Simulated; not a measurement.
Mo II, 41 electrons, occupied as [Ar] 3d10 4s2 4p(1/2: 2, 3/2: 3) 4d(3/2: 4, 5/2: 1) 5s1 (not the ground configuration).

Calculated with a radial shooting solver on a logarithmic mesh with Libxc functionals: Dirac Kohn-Sham, relativistic LDA (MacDonald-Vosko exchange, VWN5 correlation), spin-unpolarised, spherical densities, finite nucleus; Fermi nuclear charge, rms radius 4.4091 fm.

Energy parts (hartree):
part                       energy
total                 -4038.63565
kinetic                4177.18747
electron-nucleus      -9740.22561
Hartree                1638.51352
exchange-correlation   -114.11103

Orbitals (lengths in bohr, moments of r in powers of bohr; <r^-3> diverges for s and p1/2; r(max) is where P^2 peaks; r(90%) holds 90 % of the orbital's charge):
orbital  occ.  eigenvalue (hartree)  r(90%)  <r^-3>   <1/r>   r(max)
1s1/2       2             -724.6813  0.0632       -   43.39  0.02296
2s1/2       2             -102.8743   0.238       -   9.883   0.1301
2p1/2       2             -94.83615   0.214       -   9.869   0.1011
2p3/2       4             -90.95152   0.221    2384   9.400   0.1049
3s1/2       2             -17.88996   0.636       -   3.381   0.3849
3p1/2       2             -14.80893   0.642       -   3.285   0.3715
3p3/2       4             -14.16807   0.657   398.4   3.171   0.3809
3d3/2       4              -8.67478   0.662   58.30   2.986   0.3204
3d5/2       6              -8.55286   0.667   55.58   2.956   0.3232
4s1/2       2              -2.78977    1.60       -   1.249   0.9850
4p1/2       2              -1.89919    1.78       -   1.130    1.047
4p3/2       3              -1.80388    1.82   59.33   1.097    1.072
4d3/2       4              -0.51565    2.77   4.611  0.7731    1.329
4d5/2       1              -0.50628    2.80   4.359  0.7647    1.341
5s1/2       1              -0.42123    4.50       -  0.4177    2.683

The highest occupied level is 5s1/2 at -11.462 eV. Summed over all electrons, <r^2> = 44.22 bohr^2, which gives a Langevin (diamagnetic) susceptibility term of -35 x 10^-6 cm^3/mol. The electron density at the nucleus is 8.991e+04 e/bohr^3. The density falls to 0.001 e/bohr^3 at r = 4.28 bohr.

The calculation behind this took 0.09 s of wall time on one thread (processor not recorded).
